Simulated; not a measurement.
`C=CCB(Cl)Cl` + HCl → `ClB(Cl)Cl` + `C=CC` at 500 K and 1 bar (ligand exchange at a B–C bond).

Computed with an electronic-structure code on PBE0-D4/def2-TZVP structures; ΔE is electronic, products minus reactants. CCSD(T)/CBS adds triple-zeta CCSD(T) − MP2 to the extrapolated MP2 energy (def2 sets, frozen cores). This one scheme is used for every species. Each species was taken in one conformer, which may not be the lowest.

| species | CCSD(T)/CBS energy (Eh) | H − E (kJ/mol) | S (J/(mol·K)) |
| --- | --- | --- | --- |
| `C=CCB(Cl)Cl` | -1061.58757 | 250.4 | 433.6 |
| HCl | -460.38127 | 32.5 | 201.9 |
| `ClB(Cl)Cl` | -1404.24732 | 48.0 | 324.5 |
| `C=CC` | -117.74610 | 238.4 | 304.6 |

H − E and S are ideal-gas, rigid-rotor, harmonic terms from PBE0-D4/def2-TZVP, for one conformer and one mirror image of each species. 1 Eh = 2625.50 kJ/mol, R = 8.31446 J/(mol·K).

By hand: ΔE, ΔH, ΔS and ΔG.

ΔE = (-1404.24732) + (-117.74610) − (-1061.58757) − (-460.38127) = -0.02458 Eh = -64.5 kJ/mol. Δ(H − E) = 48.0 + 238.4 − 250.4 − 32.5 = 3.5, so ΔH = -61.0 kJ/mol. ΔS = 324.5 + 304.6 − 433.6 − 201.9 = -6.4 J/(mol·K). ΔG = -61.0 − 500 × (-6.4)/1000 = -57.8 kJ/mol.

By hand: the equilibrium constant, and the temperature at which ΔG would vanish if ΔH and ΔS stayed fixed.

log₁₀ K = −ΔG/(RT ln 10) = 6.0. ΔG = 0 at ΔH/ΔS = 9531 K, far beyond where these terms or the molecules hold.

The number of gas molecules stays the same, so ΔS is small and ΔH decides. A doubt of 5 kJ/mol in ΔE shifts log₁₀ K by 0.5 here. Other conformers and mirror images would add mixing entropy, several J/(mol·K) or more a flexible species. Modes under 60 cm⁻¹, often nearly free rotors, make the harmonic entropy too high. These are equilibria of isolated gas molecules and say nothing of rates. Largest T1 diagnostic: 0.011 (customary marks: 0.02 for closed shells, 0.045 for open ones).

Wall-clock times of runs on species here (2 to 11 atoms): PBE0-D4/def2-TZVP relaxation (4 runs), 0.65 to 47 s each; PBE0-D4/def2-TZVP vibrational analysis (4 runs), 1.5 s to 3.2 min each. They ran on 2 to 4 threads of Arm Neoverse V1 or Arm Neoverse V2 (where recorded). Some hosts were shared, and the program was a development build.
